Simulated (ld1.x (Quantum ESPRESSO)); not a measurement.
Results of a calculation; reference values are marked as such.
## Hardness and transferability of assorted potentials

Generated with ld1.x 7.5 (TM, RRKJ, ultrasoft, PAW), atompaw 4.2 or ONCVPSP 4.0.1. The cutoff is in Ry: for ld1.x and atompaw files where the sum of valence levels is converged to 10 mRy in a Bessel basis, for ONCV files where the hardest occupied wave has 1 mHa per electron of residual kinetic energy. The error is the largest all-electron minus pseudo excitation energy over each file’s own four to seven test configurations (ionisations up to +4, promotions, holes and added fractions of an electron), all of which were solved. The labels leave out finer settings (local radius, basis sizes, second energies), which also bear on the numbers. Spin-polarised tests are not counted. The rows are a selection from randomly drawn settings: files with unsolved tests, undetermined cutoffs or missed reference levels are left out.

A true bound ghost makes a file unfit for plane-wave use even where its test errors are small: the radial tests pick states by their node count and pass the ghost by.

```csv
element,potential,cutoff (Ry),largest error (meV),bound ghosts
Cl,"RRKJ, PBE, scalar-relativistic, rc 1.20/1.10/0.95 (spd), local s, core correction no, reference 3s2 3p5",80,+63,none
Cl,"TM, LDA (PZ), fully relativistic, rc 1.74/1.50/1.30 (spd), local smoothed, core correction no, reference 3s2 3p4.5",30,+546,none
K,"TM semilocal, LDA (PZ), non-relativistic, rc 3.85/4.20/3.60 (spd), local p, core correction no, reference 4s1 4p0",6,+51,none
Tb,"TM, PBEsol, scalar-relativistic, rc 2.80/3.20/3.55 (spd), local d, core correction no, reference 5d1 6s2 6p0",12,+146,s
Ra,"TM, LDA (PZ), scalar-relativistic, rc 3.75/3.60/3.70 (spd), local s, core correction no, reference 6p6 6d1 7s1 7p0",8,-377,none
```

Fill in the row for Xe: TM, PBEsol, scalar-relativistic, rc 1.40/1.54/1.28 (spd), local s, core correction no, reference 5s2 5p6.

cutoff 80 Ry, largest error -37 meV, bound ghosts: none.

Fill in the row for Fe: RRKJ, LDA (PZ), scalar-relativistic, rc 1.40/0.95/0.95 (spd), local s, core correction no, reference 3s2 3p6 3d5 4s0 4p0.

cutoff 180 Ry, largest error +3632 meV, bound ghosts: none.

Fill in the row for W: TM, PBEsol, scalar-relativistic, rc 1.95/3.10/2.70 (spd), local smoothed, core correction no, reference 5d4 6s2 6p0.

cutoff 25 Ry, largest error +68 meV, bound ghosts: s, p.

Run times: 8 timed runs behind this took 0.61 to 4.3 s of wall time each (median 2.8 s), on one thread (processor not recorded).
